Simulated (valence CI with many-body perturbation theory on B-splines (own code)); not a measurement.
Values are calculated unless marked as measured or tabulated.
## Sensitivity of CI+MBPT for Lv⁸⁵⁺

Level of theory: configuration interaction combined with many-body perturbation theory (CI+MBPT): three valence electrons over a frozen Dirac-Fock core [Ar] 3d10, radial functions for each j: 6 s, 6 p, 5 d, 3 f, 1 g, with the one-electron correlation potential Σ1, the two-electron term Σ2, the three-electron term Σ3, Breit, model QED; selected CI, second order for the rest, scaled by the run's own slope (own B-spline code, finite nucleus).

The last digits are not significant, and no measured levels were compared; by estimate large intervals hold to a few tenths of a per cent, small ones and those within an open d or f shell to about a per cent. The start configuration was taken from a lighter ion of the sequence.

The reference run has the lowest level (4s^2 4p1/2) J=1/2 and an ionisation energy of 8658.99 eV. Its largest variational space holds 2718 state functions.

Levels are named by their leading jj configuration (3d3/2^4 stands for four electrons in 3d with j = 3/2), which in mixed levels can hold well under half, so a name can repeat and another be missing. Letters in brackets count levels of one name in rising energy.

Changed runs:
A. box radius (bohr) 1.3327 → 1.42
B. core polarisation of operators on → off
C. hole-hole ladder in Σ2 on → off; shift of the energy in Σ1 (hartree) 0 → -64.533
D. cutoff of virtual states (hartree) 26912 → 430.22 (bad on purpose)

Excitation energies of the reference run in cm⁻¹, and shifts in cm⁻¹:

```csv
Level,Reference,A,B,C,D
(4s 4p1/2^2) J=1/2,1771990,-0.3,0,+467,+846
(4s^2 4p3/2) J=3/2,9641000,+0.1,0,-916,-1814
(4s 4p1/2 4p3/2) J=3/2 [a],11184700,-0.1,0,-606,-1076
(4s 4p1/2 4p3/2) J=5/2,11322700,-0.1,0,-543,-1070
(4s 4p1/2 4p3/2) J=3/2 [b],11484600,-0.1,0,-498,-996
(4s 4p1/2 4p3/2) J=1/2,11510400,-0.1,0,-475,-941
(4s^2 4d3/2) J=3/2,12262800,+0.1,0,-451,-1311
(4p1/2^2 4p3/2) J=3/2,13253300,-0.4,0,+16,-147
(4s 4p1/2 4d3/2) J=3/2 [a],13672800,-0.2,0,-185,-686
(4s 4p1/2 4d3/2) J=5/2,13811400,-0.1,0,-119,-688
(4s^2 4d5/2) J=5/2,13894300,0,0,-974,-1968
(4s 4p1/2 4d3/2) J=1/2,14007900,-0.2,0,-57,-574
Ionisation energy (eV),8658.99,-6e-05,0,-0.52,-0.68
```

No effect on these energies: B.

Timing: 4 timed runs behind this took 12 to 21 s of wall time each, on one thread of Arm Neoverse V2. The hosts were shared, so the times are rough.
